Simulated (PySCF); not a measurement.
**17O chemical shifts**

Non-relativistic, no solvent, fast rotation and ring inversion assumed for equivalent nuclei, a single conformation. GFN2-xTB geometry; GIAO PBE0/pcSseg-1 shieldings; PySCF 2.14.

Shieldings were converted by a linear fit to measured shifts: 17O: δ = 266.70 − 0.911σ (rms 10.7 ppm, 155 shifts, 12.2 ppm with the 3 outliers that the fit left out vs liquid water, solution or neat liquid). A few per cent of atoms miss by over 2 rms, more outside the fitted compound classes.

Question: Give the 17O shifts of `O=C1C=CC(=O)C(OC(F)(F)F)=C1`, `c1cc2occc2o1`, `[H]/N=C\CCC(=O)O`.

Answer: 
```json
{"compound": "[O:1]=[C:2]1[CH:3]=[CH:4][C:5](=[O:6])[C:7]([O:8][C:9]([F:10])([F:11])[F:12])=[CH:13]1", "environment": "O1: ketone oxygen", "δ (ppm)": "664.9"}
{"compound": "[O:1]=[C:2]1[CH:3]=[CH:4][C:5](=[O:6])[C:7]([O:8][C:9]([F:10])([F:11])[F:12])=[CH:13]1", "environment": "O6: ketone oxygen", "δ (ppm)": "631.1"}
{"compound": "[O:1]=[C:2]1[CH:3]=[CH:4][C:5](=[O:6])[C:7]([O:8][C:9]([F:10])([F:11])[F:12])=[CH:13]1", "environment": "O8: ether oxygen", "δ (ppm)": "119.7"}
{"compound": "c1cc2occc2o1", "environment": "aromatic ring oxygen (×2)", "δ (ppm)": "185.5"}
{"compound": "[H]/[N:1]=[CH:2]\\[CH2:3][CH2:4][C:5](=[O:6])[OH:7]", "environment": "O6: carbonyl oxygen", "δ (ppm)": "353.1"}
{"compound": "[H]/[N:1]=[CH:2]\\[CH2:3][CH2:4][C:5](=[O:6])[OH:7]", "environment": "O7: acid hydroxyl oxygen", "δ (ppm)": "158.8"}
```

Question: Order these by 17O shift, lowest first.
A. CC[C@H](CC(F)(F)F)C(=O)Cl
B. c1cc2occc2o1
C. O=C[C@@H]1CCC[C@@H]1[SiH2][SiH3]
D. CC1=C[Si@](C)(O[SiH3])CC1

Answer: D (-6.5 ppm, oxygen bonded to 2 Si), B (185.5 ppm, aromatic ring oxygen), A (493.3 ppm, carbonyl oxygen), C (561.3 ppm, aldehyde oxygen).

In solution the two oxygens of a carboxylic acid give one averaged line by proton exchange, and hydrogen bonding shields acid and N–H amide carbonyl oxygens by tens of ppm; neither is in these numbers.

Time and hardware: 7 timed runs behind this (PBE0/pcSseg-1 NMR shielding; inputs of 12 to 23 atoms) took 15 s to 3.5 min of wall time each (median 65 s), on one thread of Arm Neoverse V1 or Intel Xeon at 2.5 GHz (where recorded). Some hosts were shared with other jobs, which can slow a run.
